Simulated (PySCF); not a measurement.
Intended: CH$_{5}$GaN (SMILES [CH3][Ga+][NH2]), charge +1, singlet, at a GFN2-xTB geometry (such geometries of metal compounds can be far from the true shape), M062X/6-31G** (PySCF).

The PySCF input:
```python
from pyscf import gto, scf, dft

mol = gto.Mole()
mol.atom = '''
Ga   -0.02078167   -0.04139309    0.01871991
C    -0.32965711    1.59034736   -1.18372534
H    -1.18371196    2.14260301   -0.78054048
H    -0.53325475    1.22375778   -2.19427313
H     0,58532729    2.19041600   -1.15293618
N     0.45638313   -1.42157676    1.12474740
H     0.54897475   -2.36245116    0.73536416
H     0.01015732   -1.50218645    2.04118885
'''
mol.basis = '6-31g**'
mol.charge = 1
mol.spin = 0
mol.verbose = 3
mol.build()

mf = dft.RKS(mol)
mf.xc = 'm062x'
mf.kernel()
```

It wrote (shortened):

```
SCF not converged.
SCF energy = -2019.12618458925
```

Problem. Why isn't this the intended calculation, and what should change?

Solution. A coordinate of atom 5 has a decimal comma. The run doesn't converge: `SCF not converged.`. Mend: use a decimal point.
```diff
 mol.atom = '''
-Ga   -0.02078167   -0.04139309    0.01871991
-C    -0.32965711    1.59034736   -1.18372534
-H    -1.18371196    2.14260301   -0.78054048
-H    -0.53325475    1.22375778   -2.19427313
-H     0,58532729    2.19041600   -1.15293618
-N     0.45638313   -1.42157676    1.12474740
-H     0.54897475   -2.36245116    0.73536416
-H     0.01015732   -1.50218645    2.04118885
+    Ga   -0.020782   -0.041393    0.018720
+    C    -0.329657    1.590347   -1.183725
+    H    -1.183712    2.142603   -0.780540
+    H    -0.533255    1.223758   -2.194273
+    H     0.585327    2.190416   -1.152936
+    N     0.456383   -1.421577    1.124747
+    H     0.548975   -2.362451    0.735364
+    H     0.010157   -1.502186    2.041189
 '''
```
The mended run converges to -2020.13368 Eh.
